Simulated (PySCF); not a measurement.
A side-by-side comparison of computed properties.

First species: BiH2(SMe), CH5BiS.
SMILES: `[H][Bi]([H])[S]C`

Second species: C2H8O2Si.
Bonds: C1–O2, O2–C3, C3–O4, O4–Si5. Hydrogens: H6, H7, H8 on C1; H9, H10 on C3; H11, H12, H13 on Si5.

Levels: CAM-B3LYP/def2-SVPD for dipole moment, HOMO energy, LUMO energy, HOMO–LUMO gap and static isotropic polarisability; TDDFT CAM-B3LYP/def2-SVPD for lowest singlet excitation; PBE0-D3(BJ)/def2-SVP for rotational constant A and rotational constant C. Geometries: PBE0-D3(BJ)/def2-SVP. All species are isolated and taken at one optimised geometry (atoms past krypton carry core potentials, spin–orbit coupling is left out). Electronic properties by PySCF.

Dipoles, sizes and rotational constants follow the conformer. The torsions of the flexible species, by atom-mapped SMILES:
- `[CH3:1][O:2][CH2:3][O:4][SiH3:5]`: C1–O2–C3–O4 -71°, O2–C3–O4–Si5 -52°

**Question.** Which of the two has the higher rotational constant A, and by how much?

**Answer.** The first: 13.010 GHz against 7.820 GHz, a difference of 5.190 GHz.

**Question.** Which has the higher dipole moment?

**Answer.** The first: 2.62 D against 0.77 D, a difference of 1.85 D.

**Question.** Which of the two has the higher HOMO–LUMO gap, and by how much?

**Answer.** The second: 10.80 eV against 7.31 eV, a difference of 3.49 eV.

**Question.** Which of the two has the higher HOMO energy, and by how much?

**Answer.** The first: -7.81 eV against -9.65 eV, a difference of 1.84 eV.

**Question.** Which of the two has the higher LUMO energy, and by how much?

**Answer.** The second: 1.15 eV against -0.50 eV, a difference of 1.65 eV.

**Question.** Which of the two has the higher rotational constant C, and by how much?

**Answer.** The second: 2.139 GHz against 1.547 GHz, a difference of 0.592 GHz.

**Question.** Which has the higher static isotropic polarisability?

**Answer.** The first: 86.9 au against 61.1 au, a difference of 25.8 au.

**Question.** Which has the higher S1 energy?

**Answer.** The second: 7.54 eV against 3.92 eV, a difference of 3.62 eV.

On the first: The dipole matches unit charges of opposite sign 0.55 Å apart (1 e·Å = 4.8032 D). The principal polarisabilities are 71.5, 78.1 and 111.0 au; their mean is the isotropic value. Atoms past krypton carry effective core potentials; spin–orbit coupling is left out.

On the second: The principal polarisabilities are 54.9, 60.2 and 68.2 au; their mean is the isotropic value. S1 lies 3.26 eV below the HOMO–LUMO gap; its leading configuration is HOMO−1→LUMO, weight 0.34, beside HOMO→LUMO, weight 0.28.

Wall-clock times with 8 to 13 atoms in the input: TDDFT CAM-B3LYP/def2-SVPD (2 runs), 29 to 33 s each; PBE0-D3(BJ)/def2-SVP geometry optimisation (2 runs), 12 s to 2.4 min each. They ran on one thread of Intel Xeon Platinum 8259CL (where recorded). The times give a sense of scale, and aren't a controlled comparison. Some hosts were shared with other jobs, which can slow a run.
